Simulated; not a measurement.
Input:

Input:
```yaml
crystal:
  periodic: [false, false, false]
  atoms:
    - {symbol: Si, position_ang: [-0.00185614, -0.01051912, 1.30157599]}
    - {symbol: Br, position_ang: [1.05563279, -1.54255219, -0.27129398]}
    - {symbol: Br, position_ang: [-1.05489034, 1.54675983, -0.24933642]}
basis:
  gaussian:
    orbitals: def2-TZVPD
hamiltonian:
  xc: {name: PBE0}
total_charge: -1
magnetization: {spin_polarized: true, initial_magnetization: 1}
output: {forces: true}
```

### Question
Predict the final energy.

### Answer
-5437.21699 Eh (PBE0/def2-TZVPD). The basis has 157 functions.
